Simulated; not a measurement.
Consider the substitution at a C–B bond: `CC[BH][AlH][CH3]` + `S[SiH2]Cl` → `CCS[SiH2]Cl` + `[BH2][AlH][CH3]`.

Calculated with an electronic-structure code (gas phase, PBE0-D4/def2-TZVP geometries, no zero-point term in ΔE). CCSD(T)/CBS is the MP2 limit (def2-TZVPP, def2-QZVPP) plus CCSD(T) − MP2 in def2-TZVPP, frozen cores. DFT in def2-TZVPP. B3LYP here is the variant with VWN-RPA as its local correlation; programs differ in this. One conformer a species, not always the lowest.

`CC[BH][AlH][CH3]`:

Cartesian coordinates in Å:
```
C 1.870 0.531 0.860
C 0.517 0.895 1.507
B -0.429 1.148 0.285
Al -1.766 -0.272 -0.575
C -1.141 -1.653 -1.823
H 2.253 1.350 0.246
H 2.615 0.314 1.628
H 1.794 -0.353 0.221
H 0.659 1.790 2.122
H 0.213 0.080 2.170
H -0.282 2.221 -0.249
H -3.320 -0.237 -0.192
H -0.500 -2.370 -1.295
H -1.956 -2.217 -2.284
H -0.527 -1.226 -2.622
```

`S[SiH2]Cl`:

```xyz
6

S    -0.390    1.219    1.126
Si   -0.223   -0.354   -0.286
Cl    1.159   -1.773    0.257
H     0.815    1.741    0.839
H     0.196    0.157   -1.608
H    -1.556   -0.990   -0.329
```

`CCS[SiH2]Cl`:

Z-matrix (Å, degrees):
```
C
C 1 1.513
H 1 1.092 2 111.5
H 1 1.094 2 110.0 3 -119.6
H 1 1.091 2 111.0 3 120.4
S 2 1.829 1 114.0 3 -63.5
H 2 1.092 1 111.1 3 179.5
H 2 1.092 1 112.0 3 59.9
Si 6 2.107 2 101.3 1 76.6
Cl 9 2.062 6 111.8 2 59.8
H 9 1.479 6 106.0 2 178.8
H 9 1.481 6 113.3 2 -58.8
```

`[BH2][AlH][CH3]`:

Z-matrix (Å, degrees):
```
C
Al 1 1.960
H 1 1.092 2 114.1
H 1 1.096 2 109.7 3 120.9
H 1 1.095 2 110.6 3 -122.2
B 2 2.119 1 123.3 3 -6.9
H 2 1.599 1 117.7 3 173.7
H 6 1.201 2 123.2 1 90.5
H 6 1.201 2 123.0 1 -89.9
```

(1) Is it downhill or uphill in electronic energy at CCSD(T)/CBS, and by how much? (An estimate is asked.)

(2) What do these levels give: r2SCAN-D4, B3LYP, HF/def2-TZVPP, CCSD(T)/def2-TZVPP, HF/def2-QZVPP, MP2/def2-QZVPP? (Estimate.)

Largest T1 diagnostic among the species: 0.010.

Answers

(1) The calculation gave: Uphill: ΔE = +0.39 eV.

(2) Computed: r2SCAN-D4 0.42, B3LYP 0.44, HF/def2-TZVPP 0.38, CCSD(T)/def2-TZVPP 0.41, HF/def2-QZVPP 0.38, MP2/def2-QZVPP 0.38 eV.

The D4 term adds −0.06 eV with B3LYP and −0.03 eV with PBE0; it sums over pairs of atoms, weighted by their polarisabilities, and B3LYP, whose exchange is more repulsive, gets the larger term.

Wall-clock times of runs on species here (6 to 15 atoms): PBE0-D4/def2-TZVPP single point (4 runs), 1.9 to 4.3 s each on 2 to 4 threads; r2SCAN-D4/def2-TZVPP single point (4 runs), 3 to 7 s each on 2 to 4 threads; MP2/def2-QZVPP single point (4 runs), 8 to 42 s each on 2 to 4 threads; PBE0-D4/def2-TZVP relaxation (4 runs), 13 to 93 s each on 2 to 4 threads; PBE0-D4/def2-TZVP vibrational analysis (2 runs), 44 to 76 s each on 2 threads; CCSD(T)/def2-TZVPP single point (4 runs), 13 s to 19 min each on 2 to 4 threads. They ran on Arm Neoverse V1 or Arm Neoverse V2 (where recorded). Some hosts were shared, so the times are rough. The program was a development build.
